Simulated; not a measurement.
Calculated with an electronic-structure code (gas phase, PBE0-D4/def2-TZVP geometries, no zero-point term in ΔE). CBS: MP2 limit from def2 TZ/QZ plus the TZ coupled-cluster correction, frozen cores. This one scheme is used for every species. DFT in def2-TZVPP. B3LYP here is the variant with VWN-RPA as its local correlation; programs differ in this. Each species was taken in one conformer, which may not be the lowest.

`[SiH3][SiH2]SCS` + `C=C=N` → `C=C=NCS` + `[SiH3][SiH2]S`  (substitution at a C–S bond)

`[SiH3][SiH2]SCS`:

Cartesian coordinates in Å:
```
Si -0.915 -1.618 0.986
Si 0.565 -1.098 -0.760
S 0.126 0.713 -1.823
C 0.671 1.939 -0.607
S -0.034 1.800 1.048
H -2.190 -0.872 0.818
H -1.226 -3.077 0.941
H -0.323 -1.311 2.313
H 0.478 -2.130 -1.828
H 1.968 -1.031 -0.261
H 1.751 1.870 -0.464
H 0.447 2.915 -1.036
H -1.320 1.899 0.673
```

`C=C=N`:

```xyz
6

C     0.957   -0.161   -0.022
C    -0.300    0.174    0.085
N    -1.437    0.579    0.246
H     1.414   -0.801    0.719
H     1.544    0.192   -0.859
H    -2.178    0.017   -0.169
```

`C=C=NCS`:

Cartesian coordinates in Å:
```
C -2.010 -0.123 -1.093
C -1.017 -0.284 -0.261
N -0.122 -0.502 0.530
C 0.964 0.430 0.755
S 2.516 -0.136 0.023
H -2.928 0.345 -0.765
H -1.921 -0.461 -2.117
H 0.777 1.410 0.306
H 1.095 0.551 1.830
H 2.647 -1.230 0.792
```

`[SiH3][SiH2]S`:

Cartesian coordinates in Å:
```
Si 0.586 1.017 -1.014
Si -0.073 -0.313 0.793
S -1.413 -1.783 -0.005
H 1.262 0.181 -2.041
H 1.531 2.063 -0.540
H -0.601 1.673 -1.623
H 1.107 -0.960 1.427
H -0.751 0.512 1.831
H -1.649 -2.390 1.171
```

```tsv
level	ΔE (kJ/mol)	difference from CCSD(T)/CBS
PBE-D4	17.7	3.4
r2SCAN-D4	13.9	-0.4
B3LYP-D4	13.3	-1.0
ωB97X-V	11.0	-3.3
B2PLYP	4.7	-9.6
PBE	9.5	-4.8
r2SCAN	11.9	-2.4
PBE0	8.2	-6.1
B3LYP	-0.3	-14.6
HF/def2-TZVPP	-8.9	-23.2
CCSD/def2-TZVPP	5.5	-8.8
CCSD(T)/def2-TZVPP	8.9	-5.4
HF/def2-QZVPP	-9.6	-23.9
HF/CBS(def2)	-9.7	-24.0
MP2/CBS(def2)	17.6	3.3
CCSD/CBS(def2)	10.9	-3.4
CCSD(T)/CBS	14.3	0
```

Largest T1 diagnostic among the species: 0.015.

In def2-TZVPP, CCSD(T) changes the Hartree–Fock value by +17.8 kJ/mol (the triples alone add +3.4 kJ/mol) and MP2 changes it by +21.1 kJ/mol. The D4 term adds +13.6 kJ/mol with B3LYP and +7.4 kJ/mol with PBE0; it sums over pairs of atoms, weighted by their polarisabilities, and B3LYP, whose exchange is more repulsive, gets the larger term.

CCSD(T)/CBS has its own doubt, a few kJ/mol and more with outer-core shells, so smaller differences from it don't rank the levels.

Wall-clock times of runs on species here (6 to 13 atoms): PBE-D4/def2-TZVPP single point (4 runs), 0.6 to 2.9 s each on 2 to 4 threads; r2SCAN-D4/def2-TZVPP single point (4 runs), 1.2 to 6 s each on 2 to 4 threads; wB97X-V/def2-TZVPP single point (4 runs), 1.6 to 10 s each on 2 to 4 threads; PBE0-D4/def2-TZVP relaxation (4 runs), 7.5 to 37 s each on 2 to 4 threads; CCSD(T)/def2-QZVPP single point, 54 s on 4 threads; PBE0-D4/def2-TZVP vibrational analysis (3 runs), 15 s to 3.2 min each on 2 to 4 threads. They ran on various Arm Neoverse and Intel Xeon processors. The hosts were shared, and the program was a development build.
